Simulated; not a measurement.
## Nudged elastic band run: CH₈BClNP

input.yaml

```yaml
crystal:
  periodic: [false, false, false]
  atoms:
    - { symbol: B, position_ang: [-0.113005, -0.51529, -0.203053] }
    - { symbol: Cl, position_ang: [-0.046684, -1.351694, 1.391979] }
    - { symbol: "N", position_ang: [1.114204, -0.159494, -0.779133] }
    - { symbol: H, position_ang: [2.015242, -0.36733, -0.347903] }
    - { symbol: H, position_ang: [1.174277, 0.335137, -1.669145] }
    - { symbol: C, position_ang: [-1.510592, -0.205243, -0.854792] }
    - { symbol: H, position_ang: [-2.110061, -1.13329, -0.961631] }
    - { symbol: H, position_ang: [-2.096041, 0.466192, -0.191933] }
    - { symbol: H, position_ang: [-1.434893, 0.279768, -1.848704] }
    - { symbol: P, position_ang: [0.51517, 2.814443, 0.826599] }
    - { symbol: H, position_ang: [0.52402, 3.838173, 1.843658] }
    - { symbol: H, position_ang: [1.933523, 2.589382, 0.959769] }
    - { symbol: H, position_ang: [0.20444, 1.777347, 1.77729] }
basis:
  gaussian: { orbitals: def2-SVP }
hamiltonian:
  xc: pbe
  dispersion: d4
neb:
  order_check: false
  images: 7
  f_tol: 0.05
  max_iterations: 60
  final_atoms:
    - { symbol: B, position_ang: [0.14944655, 0.71165171, -0.57023765] }
    - { symbol: Cl, position_ang: [0.04492179, -0.18675595, 2.80466054] }
    - { symbol: "N", position_ang: [1.23827135, -0.07952694, -0.96223508] }
    - { symbol: H, position_ang: [1.11507814, -1.00186256, -1.38420248] }
    - { symbol: H, position_ang: [2.21708254, 0.17844858, -0.83421162] }
    - { symbol: C, position_ang: [-1.34477219, 0.23329578, -0.75944375] }
    - { symbol: H, position_ang: [-1.43562, -0.68112268, -1.38276969] }
    - { symbol: H, position_ang: [-1.78751355, 0.00387952, 0.23460959] }
    - { symbol: H, position_ang: [-1.98269062, 1.02304201, -1.21011895] }
    - { symbol: P, position_ang: [0.49178575, 2.53173711, 0.06061121] }
    - { symbol: H, position_ang: [-0.4444071, 2.57619775, 1.15078438] }
    - { symbol: H, position_ang: [1.64846055, 2.31496027, 0.89084494] }
    - { symbol: H, position_ang: [0.25955678, 0.74415639, 1.90470958] }
  initial_path:
    images:
      - { positions_ang: [[-0.113005, -0.51529, -0.203053], [-0.046684, -1.351694, 1.391979], [1.114204, -0.159494, -0.779133], [2.015242, -0.36733, -0.347903], [1.174277, 0.335137, -1.669145], [-1.510592, -0.205243, -0.854792], [-2.110061, -1.13329, -0.961631], [-2.096041, 0.466192, -0.191933], [-1.434893, 0.279768, -1.848704], [0.51517, 2.814443, 0.826599], [0.52402, 3.838173, 1.843658], [1.933523, 2.589382, 0.959769], [0.20444, 1.777347, 1.77729]] }
      - { positions_ang: [[-0.08863513, -0.38634477, -0.15393188], [-0.04040123, -1.01922299, 1.59481193], [1.16777628, -0.12564106, -0.77889802], [1.95481028, -0.51309443, -0.52046245], [1.33136935, 0.47270709, -1.51334296], [-1.48257796, -0.14343169, -0.84358536], [-2.07795255, -1.06921074, -0.86912752], [-2.06757685, 0.58286914, -0.2682373], [-1.37434399, 0.23455584, -1.86132531], [0.41941387, 2.6321448, 0.79790189], [0.56546081, 3.40321799, 1.88715225], [1.69110805, 2.64977571, 0.67861572], [0.17114907, 1.64977611, 1.79343001]] }
      - { positions_ang: [[-0.06426525, -0.25739954, -0.10481076], [-0.03411845, -0.68675198, 1.79764487], [1.22134855, -0.09178813, -0.77866303], [1.89437855, -0.65885886, -0.6930219], [1.48846169, 0.61027718, -1.35754093], [-1.45456391, -0.08162038, -0.83237873], [-2.0458441, -1.00513147, -0.77662405], [-2.03911269, 0.69954629, -0.3445416], [-1.31379499, 0.18934367, -1.87394661], [0.32365773, 2.4498466, 0.76920478], [0.60690163, 2.96826297, 1.93064649], [1.4486931, 2.71016942, 0.39746244], [0.13785813, 1.52220523, 1.80957003]] }
      - { positions_ang: [[-0.03989538, -0.1284543, -0.05568964], [-0.02783568, -0.35428096, 2.0004778], [1.27492083, -0.05793519, -0.77842805], [1.83394683, -0.80462328, -0.86558135], [1.64555404, 0.74784726, -1.20173889], [-1.42654987, -0.01980908, -0.82117209], [-2.01373565, -0.94105221, -0.68412057], [-2.01064854, 0.81622343, -0.4208459], [-1.25324598, 0.14413151, -1.88656792], [0.2279016, 2.2675484, 0.74050767], [0.64834244, 2.53330796, 1.97414074], [1.20627815, 2.77056313, 0.11630916], [0.1045672, 1.39463434, 1.82571004]] }
      - { positions_ang: [[-0.01552551, 0.00049093, -0.00656852], [-0.0215529, -0.02180995, 2.20331074], [1.3284931, -0.02408225, -0.77819307], [1.77351511, -0.95038771, -1.0381408], [1.80264639, 0.88541735, -1.04593685], [-1.39853583, 0.04200223, -0.80996545], [-1.9816272, -0.87697295, -0.59161709], [-1.98218439, 0.93290058, -0.4971502], [-1.19269697, 0.09891934, -1.89918923], [0.13214547, 2.0852502, 0.71181056], [0.68978326, 2.09835295, 2.01763498], [0.9638632, 2.83095684, -0.16484412], [0.07127626, 1.26706345, 1.84185005]] }
      - { positions_ang: [[0.02571751, 0.17828113, -0.14748581], [-0.00493423, -0.06304645, 2.35364819], [1.30593766, -0.03794343, -0.82420357], [1.60890586, -0.96325642, -1.12465622], [1.90625543, 0.70867516, -0.99300554], [-1.38509492, 0.08982562, -0.79733503], [-1.8451254, -0.82801038, -0.78940524], [-1.93351668, 0.70064532, -0.31421026], [-1.39019538, 0.32995001, -1.72692166], [0.22205554, 2.19687192, 0.54901072], [0.40623567, 2.21781415, 1.80092233], [1.13501254, 2.70195769, 0.09907815], [0.11834639, 1.13633669, 1.85756493]] }
      - { positions_ang: [[0.06696052, 0.35607132, -0.28840309], [0.01168444, -0.10428295, 2.50398564], [1.28338223, -0.0518046, -0.87021407], [1.44429662, -0.97612514, -1.21117164], [2.00986446, 0.53193296, -0.94007424], [-1.37165401, 0.13764901, -0.7847046], [-1.7086236, -0.77904781, -0.98719339], [-1.88484897, 0.46839005, -0.13127031], [-1.58769379, 0.56098068, -1.55465409], [0.31196561, 2.30849365, 0.38621089], [0.12268808, 2.33727535, 1.58420968], [1.30616188, 2.57295855, 0.36300041], [0.16541652, 1.00560992, 1.87327981]] }
      - { positions_ang: [[0.10820353, 0.53386152, -0.42932037], [0.02830312, -0.14551945, 2.65432309], [1.26082679, -0.06566577, -0.91622458], [1.27968738, -0.98899385, -1.29768706], [2.1134735, 0.35519077, -0.88714293], [-1.3582131, 0.1854724, -0.77207418], [-1.5721218, -0.73008525, -1.18498154], [-1.83618126, 0.23613479, 0.05166964], [-1.7851922, 0.79201134, -1.38238652], [0.40187568, 2.42011538, 0.22341105], [-0.16085951, 2.45673655, 1.36749703], [1.47731122, 2.44395941, 0.62692267], [0.21248665, 0.87488315, 1.8889947]] }
      - { positions_ang: [[0.14944655, 0.71165171, -0.57023765], [0.04492179, -0.18675595, 2.80466054], [1.23827135, -0.07952694, -0.96223508], [1.11507814, -1.00186256, -1.38420248], [2.21708254, 0.17844858, -0.83421162], [-1.34477219, 0.23329578, -0.75944375], [-1.43562, -0.68112268, -1.38276969], [-1.78751355, 0.00387952, 0.23460959], [-1.98269062, 1.02304201, -1.21011895], [0.49178575, 2.53173711, 0.06061121], [-0.4444071, 2.57619775, 1.15078438], [1.64846055, 2.31496027, 0.89084494], [0.25955678, 0.74415639, 1.90470958]] }
```

Run as:

```bash
$ dft run input.yaml --threads 4 --pin off --max-ram 5120MiB --backend cpu --events-out ev --progress --plain --runs-dir out
```

Output, in part (warnings, iteration lines):

```
NEB end point (image 0): max|allowed force component| = 2.918e-2 eV/Å (the criterion of neb.relax_end_points is 1.000e-2)
NEB end point (image 8): max|allowed force component| = 1.965e-2 eV/Å (the criterion of neb.relax_end_points is 1.000e-2)
NEB iter   1: max|band force component| = 2.258e1 eV/Å  barrier→ = 8.8885 eV  barrier← = 8.1215 eV  Δτ_max = 0.2000 Å  (258 SCF iters)
NEB iter   2: max|band force component| = 7.548e0 eV/Å  barrier→ = 3.6273 eV  barrier← = 2.8602 eV  Δτ_max = 0.2000 Å  (240 SCF iters)
NEB iter   3: max|band force component| = 3.896e0 eV/Å  barrier→ = 2.7480 eV  barrier← = 1.9810 eV  Δτ_max = 0.2000 Å  (226 SCF iters)
NEB iter   4: max|band force component| = 1.254e0 eV/Å  barrier→ = 2.3839 eV  barrier← = 1.6169 eV  Δτ_max = 0.2000 Å  (227 SCF iters)
NEB iter   5: max|band force component| = 2.438e0 eV/Å  barrier→ = 2.3309 eV  barrier← = 1.5638 eV  Δτ_max = 0.1013 Å  (212 SCF iters)
NEB iter   6: max|band force component| = 7.626e-1 eV/Å  barrier→ = 2.3804 eV  barrier← = 1.6133 eV  Δτ_max = 0.2000 Å  (197 SCF iters)
NEB iter   7: max|band force component| = 3.795e0 eV/Å  barrier→ = 2.5665 eV  barrier← = 1.7994 eV  Δτ_max = 0.1006 Å  (210 SCF iters)
NEB iter   8: max|band force component| = 7.170e-1 eV/Å  barrier→ = 2.4531 eV  barrier← = 1.6860 eV  Δτ_max = 0.1990 Å  (202 SCF iters)
NEB iter   9: max|band force component| = 6.570e-1 eV/Å  barrier→ = 2.4215 eV  barrier← = 1.6544 eV  Δτ_max = 0.1478 Å  (206 SCF iters)
NEB iter  10: max|band force component| = 3.085e-1 eV/Å  barrier→ = 2.3747 eV  barrier← = 1.6076 eV  CI = image 4  Δτ_max = 0.1973 Å  (201 SCF iters)
NEB iter  11: max|band force component| = 4.249e-1 eV/Å  barrier→ = 2.3243 eV  barrier← = 1.5572 eV  CI = image 4  Δτ_max = 0.1006 Å  (202 SCF iters)
NEB iter  12: max|band force component| = 5.309e-1 eV/Å  barrier→ = 2.2933 eV  barrier← = 1.5262 eV  CI = image 4  Δτ_max = 0.0501 Å  (204 SCF iters)
NEB iter  13: max|band force component| = 1.726e-1 eV/Å  barrier→ = 2.2785 eV  barrier← = 1.5114 eV  CI = image 4  Δτ_max = 0.1000 Å  (202 SCF iters)
NEB iter  14: max|band force component| = 1.969e-1 eV/Å  barrier→ = 2.2495 eV  barrier← = 1.4824 eV  CI = image 4  Δτ_max = 0.1001 Å  (204 SCF iters)
NEB iter  15: max|band force component| = 2.275e-1 eV/Å  barrier→ = 2.2235 eV  barrier← = 1.4565 eV  CI = image 4  Δτ_max = 0.1001 Å  (202 SCF iters)
NEB iter  16: max|band force component| = 2.485e-1 eV/Å  barrier→ = 2.2011 eV  barrier← = 1.4340 eV  CI = image 4  Δτ_max = 0.0999 Å  (200 SCF iters)
NEB iter  17: max|band force component| = 2.586e-1 eV/Å  barrier→ = 2.1811 eV  barrier← = 1.4140 eV  CI = image 4  Δτ_max = 0.1995 Å  (201 SCF iters)
NEB iter  18: max|band force component| = 2.663e-1 eV/Å  barrier→ = 2.1596 eV  barrier← = 1.3926 eV  CI = image 4  Δτ_max = 0.2000 Å  (200 SCF iters)
NEB iter  19: max|band force component| = 2.580e-1 eV/Å  barrier→ = 2.1485 eV  barrier← = 1.3814 eV  CI = image 4  Δτ_max = 0.1004 Å  (198 SCF iters)
NEB iter  20: max|band force component| = 2.906e-1 eV/Å  barrier→ = 2.1342 eV  barrier← = 1.3671 eV  CI = image 4  Δτ_max = 0.0502 Å  (201 SCF iters)
NEB iter  21: max|band force component| = 2.928e-1 eV/Å  barrier→ = 2.1244 eV  barrier← = 1.3574 eV  CI = image 4  Δτ_max = 0.0502 Å  (203 SCF iters)
NEB iter  22: max|band force component| = 3.140e-1 eV/Å  barrier→ = 2.1136 eV  barrier← = 1.3465 eV  CI = image 4  Δτ_max = 0.1001 Å  (198 SCF iters)
NEB iter  23: max|band force component| = 3.708e-1 eV/Å  barrier→ = 2.0880 eV  barrier← = 1.3210 eV  CI = image 4  Δτ_max = 0.1966 Å  (202 SCF iters)
NEB iter  24: max|band force component| = 5.813e-1 eV/Å  barrier→ = 2.0322 eV  barrier← = 1.2651 eV  CI = image 4  Δτ_max = 0.1013 Å  (203 SCF iters)
NEB iter  25: max|band force component| = 7.102e-1 eV/Å  barrier→ = 2.0146 eV  barrier← = 1.2476 eV  CI = image 4  Δτ_max = 0.1008 Å  (202 SCF iters)
NEB iter  26: max|band force component| = 7.822e-1 eV/Å  barrier→ = 2.0067 eV  barrier← = 1.2396 eV  CI = image 4  Δτ_max = 0.1007 Å  (201 SCF iters)
NEB iter  27: max|band force component| = 7.233e-1 eV/Å  barrier→ = 1.9916 eV  barrier← = 1.2246 eV  CI = image 4  Δτ_max = 0.2000 Å  (202 SCF iters)
NEB iter  28: max|band force component| = 3.876e-1 eV/Å  barrier→ = 1.9530 eV  barrier← = 1.1860 eV  CI = image 4  Δτ_max = 0.2000 Å  (202 SCF iters)
NEB iter  29: max|band force component| = 6.780e-1 eV/Å  barrier→ = 1.9405 eV  barrier← = 1.1734 eV  CI = image 4  Δτ_max = 0.1002 Å  (207 SCF iters)
NEB iter  30: max|band force component| = 1.607e-1 eV/Å  barrier→ = 1.9250 eV  barrier← = 1.1579 eV  CI = image 4  Δτ_max = 0.1997 Å  (201 SCF iters)
NEB iter  31: max|band force component| = 2.534e-1 eV/Å  barrier→ = 1.9224 eV  barrier← = 1.1553 eV  CI = image 4  Δτ_max = 0.1013 Å  (202 SCF iters)
NEB iter  32: max|band force component| = 1.584e-1 eV/Å  barrier→ = 1.9217 eV  barrier← = 1.1547 eV  CI = image 4  Δτ_max = 0.1031 Å  (201 SCF iters)
NEB iter  33: max|band force component| = 5.051e-1 eV/Å  barrier→ = 1.9203 eV  barrier← = 1.1532 eV  CI = image 4  Δτ_max = 0.0503 Å  (200 SCF iters)
NEB iter  34: max|band force component| = 9.912e-2 eV/Å  barrier→ = 1.9207 eV  barrier← = 1.1536 eV  CI = image 4  Δτ_max = 0.0997 Å  (204 SCF iters)
NEB iter  35: max|band force component| = 9.839e-2 eV/Å  barrier→ = 1.9205 eV  barrier← = 1.1534 eV  CI = image 4  Δτ_max = 0.1004 Å  (202 SCF iters)
NEB iter  36: max|band force component| = 2.044e-1 eV/Å  barrier→ = 1.9204 eV  barrier← = 1.1533 eV  CI = image 4  Δτ_max = 0.0501 Å  (201 SCF iters)
NEB iter  37: max|band force component| = 1.355e-1 eV/Å  barrier→ = 1.9203 eV  barrier← = 1.1533 eV  CI = image 4  Δτ_max = 0.0501 Å  (199 SCF iters)
NEB iter  38: max|band force component| = 9.151e-2 eV/Å  barrier→ = 1.9203 eV  barrier← = 1.1533 eV  CI = image 4  Δτ_max = 0.1004 Å  (198 SCF iters)
NEB iter  39: max|band force component| = 1.385e-1 eV/Å  barrier→ = 1.9203 eV  barrier← = 1.1532 eV  CI = image 4  Δτ_max = 0.1001 Å  (194 SCF iters)
NEB iter  40: max|band force component| = 1.267e-1 eV/Å  barrier→ = 1.9203 eV  barrier← = 1.1532 eV  CI = image 4  Δτ_max = 0.1000 Å  (196 SCF iters)
NEB iter  41: max|band force component| = 1.422e-1 eV/Å  barrier→ = 1.9203 eV  barrier← = 1.1532 eV  CI = image 4  Δτ_max = 0.0997 Å  (205 SCF iters)
NEB iter  42: max|band force component| = 1.426e-1 eV/Å  barrier→ = 1.9205 eV  barrier← = 1.1534 eV  CI = image 4  Δτ_max = 0.1003 Å  (203 SCF iters)
NEB iter  43: max|band force component| = 1.455e-1 eV/Å  barrier→ = 1.9204 eV  barrier← = 1.1533 eV  CI = image 4  Δτ_max = 0.1002 Å  (202 SCF iters)
NEB iter  44: max|band force component| = 1.159e-1 eV/Å  barrier→ = 1.9197 eV  barrier← = 1.1526 eV  CI = image 4  Δτ_max = 0.1000 Å  (203 SCF iters)
NEB iter  45: max|band force component| = 1.522e-1 eV/Å  barrier→ = 1.9190 eV  barrier← = 1.1520 eV  CI = image 4  Δτ_max = 0.0501 Å  (204 SCF iters)
NEB iter  46: max|band force component| = 2.054e-1 eV/Å  barrier→ = 1.9173 eV  barrier← = 1.1502 eV  CI = image 4  Δτ_max = 0.0501 Å  (205 SCF iters)
NEB iter  47: max|band force component| = 2.978e-1 eV/Å  barrier→ = 1.9159 eV  barrier← = 1.1489 eV  CI = image 4  Δτ_max = 0.1005 Å  (206 SCF iters)
NEB iter  48: max|band force component| = 2.269e-1 eV/Å  barrier→ = 1.9443 eV  barrier← = 1.1773 eV  CI = image 4  Δτ_max = 0.1850 Å  (201 SCF iters)
NEB iter  49: max|band force component| = 2.679e-1 eV/Å  barrier→ = 1.9561 eV  barrier← = 1.1890 eV  CI = image 4  Δτ_max = 0.1969 Å  (202 SCF iters)
NEB iter  50: max|band force component| = 2.555e-1 eV/Å  barrier→ = 1.9785 eV  barrier← = 1.2114 eV  CI = image 4  Δτ_max = 0.1970 Å  (203 SCF iters)
NEB iter  51: max|band force component| = 2.709e-1 eV/Å  barrier→ = 1.9902 eV  barrier← = 1.2232 eV  CI = image 4  Δτ_max = 0.1993 Å  (201 SCF iters)
NEB iter  52: max|band force component| = 7.278e-1 eV/Å  barrier→ = 1.8640 eV  barrier← = 1.0969 eV  CI = image 4  Δτ_max = 0.1000 Å  (201 SCF iters)
NEB iter  53: max|band force component| = 8.626e-1 eV/Å  barrier→ = 1.7953 eV  barrier← = 1.0282 eV  CI = image 4  Δτ_max = 0.2000 Å  (204 SCF iters)
NEB iter  54: max|band force component| = 1.141e0 eV/Å  barrier→ = 1.6651 eV  barrier← = 0.8980 eV  CI = image 4  Δτ_max = 0.2000 Å  (200 SCF iters)
NEB iter  55: max|band force component| = 1.390e0 eV/Å  barrier→ = 1.4796 eV  barrier← = 0.7125 eV  CI = image 4  Δτ_max = 0.2000 Å  (197 SCF iters)
NEB iter  56: max|band force component| = 1.582e0 eV/Å  barrier→ = 1.3354 eV  barrier← = 0.5683 eV  CI = image 4  Δτ_max = 0.2000 Å  (197 SCF iters)
NEB iter  57: max|band force component| = 1.641e0 eV/Å  barrier→ = 1.5101 eV  barrier← = 0.7430 eV  CI = image 4  Δτ_max = 0.1980 Å  (201 SCF iters)
NEB iter  58: max|band force component| = 1.890e0 eV/Å  barrier→ = 1.5840 eV  barrier← = 0.8169 eV  CI = image 4  Δτ_max = 0.1978 Å  (202 SCF iters)
NEB iter  59: max|band force component| = 2.166e0 eV/Å  barrier→ = 1.4058 eV  barrier← = 0.6387 eV  CI = image 4  Δτ_max = 0.2000 Å  (200 SCF iters)
NEB iter  60: max|band force component| = 2.280e0 eV/Å  barrier→ = 1.2929 eV  barrier← = 0.5258 eV  CI = image 4  Δτ_max = 0.1991 Å  (200 SCF iters)
Error: NEB band did not converge after 60 iterations: max|band force component| = 2.28e0 eV/Å (threshold 5.0e-2); raise `neb.max_iterations` in a new run, which can start from the last band evaluated (`neb.initial_path`, with `crystal.atoms` and `neb.final_atoms` set to its first and last images), …
```

The run ended unconverged. The band didn't meet its force threshold, so its energies are provisional: the largest band force was still 2.28 eV/Å, and over the last iterations the top moved between 1.29 and 1.58 eV. Neighbouring images lie up to 4.5 Å apart, so the band is torn or far too coarse. Inner images lie below an end point, which means an intermediate or an end that isn't the lowest structure nearby. The orbitals stay closed-shell, which can raise the energy where a bond breaks towards radicals; this wasn't checked here.

Final band (atoms are numbered from 1 in the order of the input):

```
image  path coordinate (Å)  energy (eV)  B1–Cl2 (Å)  P10–H13 (Å)  B1–P10 (Å)
    0                 0.00         0.00        1.80         1.44        3.54
    1                 2.75         0.03        1.80         1.44        4.00
    2                 5.49         0.04        1.80         1.44        4.41
    3                 8.23         0.02        1.80         1.44        3.81
    4                10.95         1.29        1.81         1.50        3.01
    5                15.50         0.73        4.30         2.28        1.97
    6                20.04         0.87        3.49         2.97        1.97
    7                24.58         0.77        3.78         3.75        1.95
    8                29.13         0.77        3.49         2.58        1.96
```

Run time: 7.6 min on 4 threads of Arm Neoverse V2, on a shared host, peak memory 0.17 GiB.
